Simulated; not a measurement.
Species: hydrogen fluoride with 1 CH3OH, CH$_{5}$FO, net charge 0, singlet state. 
Structure (B3LYP-D3(BJ)/def2-TZVP minimum search):
```xyz
8

F      0.0272    -1.7417     0.8145
H     -0.2712    -0.9032     0.4831
C      0.5842     1.2305    -0.5789
O     -0.6190     0.5612    -0.1790
H      1.0934     0.6914    -1.3810
H      1.2289     1.2540     0.2963
H      0.3720     2.2536    -0.8952
H     -1.2218     0.5067    -0.9281
```
Charge 0, spin multiplicity 1.

Quantity: vertical ionisation energy (to the doublet state of charge +1; each state is the SCF solution reached for its spin), in eV. Correlated levels leave the core frozen unless marked. UHF or UKS for open shells. No spin-orbit coupling. No relativistic terms. CBS(X,Y): correlation extrapolated as X^-3; Hartree-Fock from the larger set. [CCSD(T)-MP2]/basis is that difference in the basis named.

RI-MP2/CBS(aug-cc-pVTZ,aug-cc-pVQZ)+[CCSD(T)-MP2]/aug-cc-pVTZ gives 12.26 eV.

Problem. Another calculation gave 11.35 eV. Which level was it?
A) PBE/def2-TZVPD
B) SVWN5/def2-TZVPD
C) CAM-B3LYP/def2-TZVPD
D) PBE0/def2-TZVPD

Solution. A, PBE/def2-TZVPD. The others give 12.03 (CAM-B3LYP), 11.81 (PBE0), 11.54 (SVWN5) eV.
